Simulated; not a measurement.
Reactions of `[SiH3][Al]1[CH2][O]1`.

Isolated molecules relaxed with PBE0-D4/def2-TZVP; ΔE leaves out vibrations. CCSD(T)/CBS adds triple-zeta CCSD(T) − MP2 to the extrapolated MP2 energy (def2 sets, frozen cores). This one scheme is used for every species, atoms too. Functionals use def2-TZVPP. No spin–orbit coupling; open shells (•) take unrestricted orbitals. Spin–orbit coupling would lower the free atoms: a little for Al, C, O, Si. def2 core potentials past Kr. For Te outer-core shells are correlated without core-valence functions, so the limit isn't a true one: a few kJ/mol of doubt a bond, and 10 to 20 or more in all where bonds break to atoms. Each species was taken in one conformer, which may not be the lowest.

```json
{"reaction": "`[SiH3][Al]1[CH2][O]1` + CH₃OH → `C[O][Al]1[CH2][O]1` + SiH₄", "PBE-D4 (kcal/mol)": "-19.0", "HF/CBS(def2) (kcal/mol)": "-30.2", "MP2/CBS(def2) (kcal/mol)": "-27.4", "B2PLYP (kcal/mol)": "-26.6"}
{"reaction": "`[SiH3][Al]1[CH2][O]1` → Al• + C• + 5 H• + O• + Si•", "PBE-D4 (kcal/mol)": "703.4", "HF/CBS(def2) (kcal/mol)": "493.5", "MP2/CBS(def2) (kcal/mol)": "704.1", "B2PLYP (kcal/mol)": "684.8"}
{"reaction": "`[SiH3][Al]1[CH2][O]1` + NH₃ → `[NH2][Al]1[CH2][O]1` + SiH₄", "PBE-D4 (kcal/mol)": "-10.6", "HF/CBS(def2) (kcal/mol)": "-19.8", "MP2/CBS(def2) (kcal/mol)": "-17.8", "B2PLYP (kcal/mol)": "-16.8"}
{"reaction": "`[SiH3][Al]1[CH2][O]1` → `O[SiH]1[CH2][AlH]1`", "PBE-D4 (kcal/mol)": "-13.6", "HF/CBS(def2) (kcal/mol)": "-15.7", "MP2/CBS(def2) (kcal/mol)": "-18.0", "B2PLYP (kcal/mol)": "-13.9"}
{"reaction": "`[SiH3][Al]1[CH2][O]1` + H–F → `[F][Al]1[CH2][O]1` + SiH₄", "PBE-D4 (kcal/mol)": "-30.0", "HF/CBS(def2) (kcal/mol)": "-41.8", "MP2/CBS(def2) (kcal/mol)": "-37.6", "B2PLYP (kcal/mol)": "-37.9"}
{"reaction": "`[SiH3][Al]1[CH2][O]1` → `C1[O][AlH][SiH2]1`", "PBE-D4 (kcal/mol)": "-21.7", "HF/CBS(def2) (kcal/mol)": "-25.2", "MP2/CBS(def2) (kcal/mol)": "-23.7", "B2PLYP (kcal/mol)": "-22.4"}
{"reaction": "`[SiH3][Al]1[CH2][O]1` + H₂Te → `[TeH][Al]1[CH2][O]1` + SiH₄", "PBE-D4 (kcal/mol)": "-20.8", "HF/CBS(def2) (kcal/mol)": "-25.6", "MP2/CBS(def2) (kcal/mol)": "-28.0", "B2PLYP (kcal/mol)": "-24.2"}
{"reaction": "`[SiH3][Al]1[CH2][O]1` + HCl → `[Cl][Al]1[CH2][O]1` + SiH₄", "PBE-D4 (kcal/mol)": "-27.4", "HF/CBS(def2) (kcal/mol)": "-37.5", "MP2/CBS(def2) (kcal/mol)": "-35.0", "B2PLYP (kcal/mol)": "-33.5"}
{"reaction": "`[SiH3][Al]1[CH2][O]1` + CH₄ → `[CH3][Al]1[CH2][O]1` + SiH₄", "PBE-D4 (kcal/mol)": "6.5", "HF/CBS(def2) (kcal/mol)": "1.8", "MP2/CBS(def2) (kcal/mol)": "1.8", "B2PLYP (kcal/mol)": "3.0"}
```

(1) Give the CCSD(T)/CBS values in the same order. (Estimate.)

Largest T1 diagnostic: 0.018, for Al•.

## Answers

(1) The program gave: -24.9, 695.4, -15.5, -16.0, -35.5, -23.3, -24.7, -32.3, 3.5 kcal/mol.

Wall-clock times of runs on species here (2 to 10 atoms): PBE-D4/def2-TZVPP single point (16 runs), 0.2 to 3.2 s each on 2 to 4 threads; PBE0-D4/def2-TZVPP single point (16 runs), 0.15 to 3.4 s each on 2 to 4 threads; PBE0-D4/def2-TZVP relaxation (16 runs), 0.65 s to 1.8 min each on 2 to 4 threads; CCSD(T)/def2-TZVPP single point (16 runs), 0.25 to 89 s each on 2 to 4 threads; PBE0-D4/def2-TZVP vibrational analysis (15 runs), 1.2 s to 2.3 min each on 2 threads. They ran on various AMD EPYC, Arm Neoverse and Intel Xeon processors (where recorded). Some hosts were shared with other jobs. The program was a development build.
